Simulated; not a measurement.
Harmonic frequencies (cm⁻¹) at PBE0-D4/def2-TZVP from the program: 87, 382, 476, 609, 822, 880, 928, 954, 1042, 1134, 1209, 1271, 1439, 1488, 1597, 3083, 3136, 3172.

Q: Which molecule is it?
A. `FB1C=NC1`
B. `FB1CC=N1`
C. `FB1[BH][GeH2][O]1`
D. `F/C=C1/BN1`

A: A.

Wall times of runs on species here: PBE0-D4/def2-TZVP vibrational analysis (4 runs), 83 s to 1.9 min each. They ran on 2 to 4 threads of various Arm Neoverse and Intel Xeon processors. Shared hosts; development build.
